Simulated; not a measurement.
Species: I6+. Configuration: [Kr] 4d(3/2: 3, 5/2: 6) 5s2 (not the ground configuration).

Method: Dirac Kohn-Sham, PBE, spin-unpolarised, spherical densities, finite nucleus; Fermi nuclear charge, rms radius 4.75 fm; computed with a radial shooting solver on a logarithmic mesh with Libxc functionals.

Energy parts (eV):
total: -193441.761
kinetic: 205045.042
electron-nucleus: -466198.683
Hartree: 72577.175
exchange-correlation: -4865.295

Orbitals (lengths in bohr, moments of r in powers of bohr; r(max) is where P^2 peaks):
| orbital | occ. | eigenvalue (eV) | <r^2> | <1/r> | <r> | r(max) |
|---|---|---|---|---|---|---|
| 1s1/2 | 2 | -33044.88 | 0.001005 | 56.84 | 0.02722 | 0.01754 |
| 2s1/2 | 2 | -5176.806 | 0.01613 | 13.26 | 0.1167 | 0.09925 |
| 2p1/2 | 2 | -4862.663 | 0.01193 | 13.25 | 0.09846 | 0.07613 |
| 2p3/2 | 4 | -4563.902 | 0.01321 | 12.22 | 0.1041 | 0.08092 |
| 3s1/2 | 2 | -1112.610 | 0.1126 | 4.732 | 0.3136 | 0.2858 |
| 3p1/2 | 2 | -982.7125 | 0.1073 | 4.643 | 0.3039 | 0.2722 |
| 3p3/2 | 4 | -926.4336 | 0.1154 | 4.389 | 0.3154 | 0.2829 |
| 3d3/2 | 4 | -697.6333 | 0.09704 | 4.243 | 0.2862 | 0.2299 |
| 3d5/2 | 6 | -685.7917 | 0.09938 | 4.178 | 0.2899 | 0.2329 |
| 4s1/2 | 2 | -262.5693 | 0.6089 | 1.916 | 0.7345 | 0.6788 |
| 4p1/2 | 2 | -216.8887 | 0.6645 | 1.810 | 0.7643 | 0.6958 |
| 4p3/2 | 4 | -205.6653 | 0.7112 | 1.729 | 0.7909 | 0.7195 |
| 4d3/2 | 3 | -131.5749 | 0.9018 | 1.501 | 0.8818 | 0.7640 |
| 4d5/2 | 6 | -129.7382 | 0.9212 | 1.481 | 0.8913 | 0.7720 |
| 5s1/2 | 2 | -84.4452 | 3.103 | 0.7962 | 1.669 | 1.556 |

The highest occupied level is 5s1/2 at -84.445 eV. The density falls to 0.001 e/bohr^3 at r = 2.96 bohr.

The run behind this needed 0.15 s (wall time) on one thread (processor not recorded).
